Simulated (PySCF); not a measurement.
These are TPSSh-D3(BJ)/def2-TZVP // CAM-B3LYP-D3(BJ)/def2-TZVP in PySCF values and carry that method's errors. Gas-phase values, no solvent. One relaxed conformer stands for a flexible species; it need not be the lowest. Excitations are Tamm–Dancoff values on a coarser integration grid. The basis has no diffuse functions, so Rydberg states are missing or too high.

Reference species (SMILES): `BN=C=C` (neutral, multiplicity 1).

```
Property               Result
-------------------  --------
S1 excitation (TDA)   4.74 eV
HOMO                 -6.39 eV
```

Changed species: `B=NC=C`.

Problem. Predict the effect on the S1 excitation (TDA) and HOMO.

Solution. the S1 excitation (TDA) rises by 0.97 eV, to 5.71 eV; the HOMO rises by 0.17 eV, to -6.22 eV.
